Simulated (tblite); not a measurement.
Record of a relaxation.

Species: C₅H₉O₂ (doublet state).
Atom-mapped SMILES: `[CH3:1][O:2][CH2:3]/[CH:4]=[CH:5]/[CH2:6][O:7]` (hydrogens: H8, H9, H10 on C1; H11, H12 on C3; H13 on C4; H14 on C5; H15, H16 on C6)
Bond orders are those of one Lewis drawing.

Computed with GFN2-xTB (tblite), gas phase: L-BFGS steps from a force-field or distance-geometry start until the largest atomic force falls under 0.01 eV/Å. 7 of its 90 geometries are shown.

Step 0: E = -633.1890 eV, largest atomic force 2.887 eV/Å
```
atom  x, y, z in Å  |  force x, y, z in eV/Å
C1      2.250    0.509    0.544    1.929   1.085  -0.354
O2      1.680   -0.638    0.995    0.270  -0.922   2.722
C3      0.811   -1.323    0.224   -0.735  -1.308  -2.334
C4     -0.515   -0.718   -0.037   -0.176  -1.348  -0.606
C5     -1.002    0.401    0.428   -1.123   1.600   0.333
C6     -2.406    0.822    0.023   -0.216  -2.234  -1.357
O7     -2.962   -0.137   -0.813    0.102   1.889   1.186
H8      2.922    0.919    1.367   -0.841  -0.553  -0.805
H9      1.545    1.287    0.266   -0.087   0.129  -0.208
H10     2.921    0.261   -0.316   -0.318   0.429   0.141
H11     1.247   -1.486   -0.823   -0.115  -0.030   0.643
H12     0.603   -2.362    0.611    0.574   0.866   0.108
H13    -1.197   -1.309   -0.676    0.529   0.273   0.289
H14    -0.492    1.076    1.085    0.195   0.139   0.244
H15    -2.367    1.783   -0.558   -0.209  -0.313   0.562
H16    -3.048    0.925    0.937    0.220   0.298  -0.564
```

Step 15: E = -633.7286 eV, largest atomic force 0.141 eV/Å
```
atom  x, y, z in Å  |  force x, y, z in eV/Å
C1      2.293    0.495    0.539    0.022   0.074  -0.006
O2      1.670   -0.635    1.093   -0.046   0.072   0.065
C3      0.840   -1.333    0.202   -0.001  -0.019   0.013
C4     -0.515   -0.759   -0.068    0.033   0.016  -0.042
C5     -1.062    0.367    0.392   -0.065   0.014   0.042
C6     -2.448    0.782   -0.015    0.016  -0.020  -0.005
O7     -3.141    0.005   -0.805   -0.011  -0.028  -0.031
H8      2.925    0.913    1.318    0.041   0.003   0.071
H9      1.566    1.249    0.228   -0.033   0.065  -0.071
H10     2.915    0.234   -0.324    0.009  -0.071  -0.038
H11     1.358   -1.481   -0.761   -0.022   0.030  -0.065
H12     0.715   -2.327    0.645   -0.074  -0.040   0.052
H13    -1.118   -1.363   -0.738    0.007   0.041   0.006
H14    -0.567    1.039    1.081    0.032  -0.131  -0.041
H15    -2.398    1.819   -0.447    0.032  -0.003   0.049
H16    -3.040    1.006    0.914    0.060  -0.003   0.000
```

Step 30: E = -633.7509 eV, largest atomic force 0.060 eV/Å
```
atom  x, y, z in Å  |  force x, y, z in eV/Å
C1      2.289    0.518    0.523    0.010   0.014  -0.006
O2      1.581   -0.543    1.116    0.033  -0.021  -0.046
C3      0.829   -1.319    0.215   -0.014  -0.010  -0.010
C4     -0.527   -0.784   -0.121    0.016  -0.004  -0.001
C5     -1.080    0.316    0.385    0.017  -0.011   0.005
C6     -2.449    0.782   -0.001   -0.007  -0.030  -0.018
O7     -3.168    0.053   -0.815   -0.007  -0.002  -0.023
H8      2.925    0.930    1.305   -0.009   0.021  -0.008
H9      1.623    1.301    0.144    0.008  -0.027  -0.019
H10     2.917    0.162   -0.304   -0.013   0.000   0.031
H11     1.393   -1.482   -0.720   -0.019   0.000   0.042
H12     0.706   -2.298    0.696   -0.016   0.017   0.005
H13    -1.098   -1.373   -0.828    0.015   0.018  -0.008
H14    -0.558    0.924    1.110   -0.004   0.007   0.022
H15    -2.368    1.832   -0.391    0.004   0.027   0.012
H16    -3.022    0.989    0.941   -0.015   0.000   0.024
```

Step 44: E = -633.7633 eV, largest atomic force 0.044 eV/Å
```
atom  x, y, z in Å  |  force x, y, z in eV/Å
C1      2.298    0.518    0.469   -0.021  -0.012   0.011
O2      1.589   -0.517    1.105    0.004  -0.019   0.040
C3      0.824   -1.320    0.239    0.002   0.000   0.015
C4     -0.501   -0.751   -0.158   -0.021   0.010   0.012
C5     -1.095    0.292    0.419   -0.015   0.028   0.001
C6     -2.453    0.780    0.021   -0.001   0.030   0.006
O7     -3.133    0.131   -0.887    0.025   0.008  -0.007
H8      2.842    1.037    1.256   -0.002   0.022  -0.011
H9      1.629    1.220   -0.039   -0.004   0.002  -0.021
H10     3.014    0.120   -0.260   -0.017  -0.015  -0.015
H11     1.401   -1.583   -0.661    0.026   0.020  -0.026
H12     0.637   -2.248    0.793    0.015  -0.029   0.003
H13    -1.018   -1.272   -0.953   -0.010  -0.001   0.006
H14    -0.616    0.834    1.223    0.012  -0.015   0.006
H15    -2.360    1.864   -0.267   -0.013  -0.014   0.011
H16    -3.066    0.904    0.956    0.018  -0.015  -0.030
```

Step 59: E = -633.7675 eV, largest atomic force 0.029 eV/Å
```
atom  x, y, z in Å  |  force x, y, z in eV/Å
C1      2.280    0.511    0.451    0.015   0.011  -0.006
O2      1.587   -0.514    1.119    0.017   0.000  -0.014
C3      0.826   -1.324    0.255   -0.004  -0.002   0.006
C4     -0.496   -0.746   -0.142   -0.004  -0.014  -0.002
C5     -1.091    0.294    0.441    0.012  -0.007   0.000
C6     -2.438    0.789    0.019    0.016   0.004   0.001
O7     -3.076    0.172   -0.941   -0.011   0.026   0.001
H8      2.802    1.083    1.214   -0.003   0.008   0.025
H9      1.601    1.170   -0.101   -0.005   0.002   0.002
H10     3.013    0.094   -0.251    0.003   0.004  -0.017
H11     1.406   -1.576   -0.648   -0.010   0.002   0.013
H12     0.644   -2.257    0.802   -0.002  -0.001   0.006
H13    -1.006   -1.246   -0.955   -0.016  -0.014   0.005
H14    -0.625    0.819    1.263    0.015  -0.013   0.000
H15    -2.356    1.887   -0.209   -0.007   0.002   0.001
H16    -3.079    0.855    0.940   -0.018  -0.010  -0.020
```

Step 74: E = -633.7700 eV, largest atomic force 0.014 eV/Å
```
atom  x, y, z in Å  |  force x, y, z in eV/Å
C1      2.269    0.519    0.434    0.000   0.000  -0.004
O2      1.592   -0.510    1.113    0.003  -0.001  -0.004
C3      0.826   -1.334    0.266    0.001  -0.002   0.001
C4     -0.503   -0.766   -0.126    0.002   0.001   0.000
C5     -1.090    0.281    0.451    0.003   0.001  -0.001
C6     -2.422    0.803    0.014   -0.005  -0.001  -0.007
O7     -3.028    0.247   -1.003   -0.005   0.001  -0.002
H8      2.773    1.113    1.194   -0.009  -0.005  -0.001
H9      1.580    1.156   -0.133    0.001   0.002   0.009
H10     3.017    0.109   -0.257   -0.010  -0.001  -0.004
H11     1.395   -1.592   -0.641    0.002  -0.003   0.009
H12     0.657   -2.263    0.827   -0.001   0.003   0.003
H13    -1.017   -1.274   -0.931    0.004   0.006  -0.002
H14    -0.619    0.798    1.276    0.005   0.004  -0.001
H15    -2.339    1.913   -0.139    0.004   0.005   0.000
H16    -3.099    0.807    0.911    0.006  -0.011   0.006
```

Step 89: E = -633.7706 eV, largest atomic force 0.008 eV/Å
```
atom  x, y, z in Å  |  force x, y, z in eV/Å
C1      2.259    0.522    0.432   -0.003  -0.004  -0.001
O2      1.594   -0.514    1.114   -0.002  -0.004   0.000
C3      0.826   -1.339    0.272   -0.001   0.000   0.000
C4     -0.498   -0.767   -0.130    0.001   0.003   0.002
C5     -1.080    0.285    0.442   -0.003  -0.003   0.002
C6     -2.415    0.807    0.010    0.000   0.001   0.002
O7     -3.018    0.263   -1.014    0.004   0.004   0.002
H8      2.773    1.110    1.190    0.003  -0.001   0.000
H9      1.560    1.163   -0.117   -0.004   0.007  -0.001
H10     2.994    0.118   -0.275    0.003  -0.002  -0.005
H11     1.398   -1.611   -0.629    0.003   0.002  -0.001
H12     0.649   -2.261    0.841    0.000   0.002   0.003
H13    -1.012   -1.276   -0.934    0.004   0.001   0.002
H14    -0.608    0.804    1.265   -0.003  -0.002   0.001
H15    -2.342    1.921   -0.120   -0.001  -0.005  -0.002
H16    -3.089    0.784    0.910    0.000   0.001  -0.005
```

Problem. Summarise the path.

Solution. The energy falls by 56.11 kJ/mol from step 0 to step 89; nine tenths of that is first reached at step 11. It falls at every step. The largest force goes from 2.887 to 0.008 eV/Å. Among the bonds C6–O7 changes most, from 1.389 to 1.307 Å; the atoms move by 0.270 Å rms after alignment.

What follows is the cost of the whole relaxation. On one thread, Arm Neoverse V1 (aarch64), no GPU, shared host, this took 0.47 s of wall time.
